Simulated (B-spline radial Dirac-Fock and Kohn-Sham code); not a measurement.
Photoelectron lines of Es³⁺ at 80 eV

System: the Es³⁺ ion in the configuration [Rn] 5f9 7p1 (an excited configuration).

Input file task.json (cfg lists n, l and occupation; rrms is the nuclear radius in fm):

```json
{"items": [{
  "Z": 99,
  "q": 3,
  "cfg": [[1, 0, 2], [2, 0, 2], [2, 1, 6], [3, 0, 2], [3, 1, 6], [3, 2, 10], [4, 0, 2], [4, 1, 6], [4, 2, 10], [4, 3, 14], [5, 0, 2], [5, 1, 6], [5, 2, 10], [5, 3, 9], [6, 0, 2], [6, 1, 6], [7, 1, 1]],
  "A": 252,
  "rrms": 5.8505,
  "do": ["binding", "quiet", "photo", "scan"],
  "hv": [56.0, 60, 80, 299.0, 400, 553.0, 600, 1253.6, 5870.0, 15000, 19400.0, 34300.0, 70800.0, 100000, 132000.0, 150000]
}]}
```

Launch: `python xray_run.py task.json out`

The computed values come from a radial atomic solver: Dirac-Hartree-Slater photoionisation with all multipoles and Dirac-Fock thresholds. The asymmetry parameter β is from the dipole term alone. Kinetic energies are from the vacuum level. Open shells are spread statistically over j, without multiplet splitting.

```tsv
subshell	electrons	binding (eV)	kinetic (eV)	σ (kb)	β
5f5/2	3.86	48.53	31.47	8360	0.38
5f7/2	5.14	46.51	33.49	11300	0.35
6p1/2	2	76.67	3.33	1140	1.97
6p3/2	4	60.15	19.85	632	1.22
7p1/2	0.33	23.18	56.82	20.6	1.58
7p3/2	0.67	20.97	59.03	14.8	0.50
```

Branching ratios of the spin-orbit partners (statistical value in brackets): 5f 1.35 (1.33), 6p 0.55 (2.00), 7p 0.72 (2.00).

At such low photon energies correlation between channels can change these cross sections by tens of per cent.
